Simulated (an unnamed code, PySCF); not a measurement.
Species: C2H3N, charge 0, singlet. C2H3N (SMILES [C-]#[N+]C).
B3LYP-D3(BJ)/def2-TZVP minimum from the unnamed code:
```
C
H 1 1.0897
H 1 1.0897 2 109.15
H 1 1.0897 2 109.15 3 119.22
N 1 1.4180 2 109.79 3 -120.39
C 5 1.1645 3 150.15 1 180.00
```
Charge 0, spin multiplicity 1.

Quantity: enthalpy of formation at 298 K (by atomisation, with ideal-gas terms from PySCF's Hessian at B3LYP-D3(BJ)/def2-TZVP and the atoms' measured values of the G2/97 table; no spin-orbit terms), in kJ/mol. Radicals and triplets start from unrestricted determinants; spin-orbit coupling is neglected. CBS(X,Y): correlation extrapolated as X^-3, Hartree-Fock from the larger set (Q,5: extrapolated as (X+1)exp(-9√X)). A bracket is a step between two methods taken in the basis named. The functionals are non-relativistic, so their misses hold any scalar relativity. 'core' is core correlation in cc-pwCVTZ, 'X2C' scalar relativity in cc-pVTZ-DK, both at CCSD(T). Where a partner has so few electrons that a lower coupled-cluster level is exact, that level stands in.

Measured: 39.1 kcal/mol, 163.5 kJ/mol (CRC Handbook, as tabulated in the package chemicals); atomic spin-orbit terms, which the calculations lack, would raise the computed values.

Question: What does PBE/def2-TZVPD (unnamed code) give here, and how do the other levels compare?

Answer: PBE gives 100.2 kJ/mol, 63.3 kJ/mol below it. Differences of the others from the tabulated value: r2SCAN/def2-TZVPD (unnamed code) 29.3; PBE0/def2-TZVPD (unnamed code) 7.3; wB97M-V/def2-TZVPD (unnamed code) 0.9; CCSD(T)/CBS(cc-pVQZ,cc-pV5Z) + core + X2C (unnamed code) 15.7; CCSD(T)/CBS(cc-pVQZ,cc-pV5Z) + [CCSDT(Q) - CCSD(T)]/cc-pVTZ + core + X2C (unnamed code) 14.8 kJ/mol. Nearer than PBE: r2SCAN/def2-TZVPD, PBE0/def2-TZVPD, wB97M-V/def2-TZVPD, CCSD(T)/CBS(cc-pVQZ,cc-pV5Z) + core + X2C, CCSD(T)/CBS(cc-pVQZ,cc-pV5Z) + [CCSDT(Q) - CCSD(T)]/cc-pVTZ + core + X2C. The highest level lies far from the tabulated value, which was not checked at its source and may itself be off. Methyl isocyanide has only one conformer, so that cannot be the cause. A small difference from the tabulated value therefore does not show that a level is accurate here.
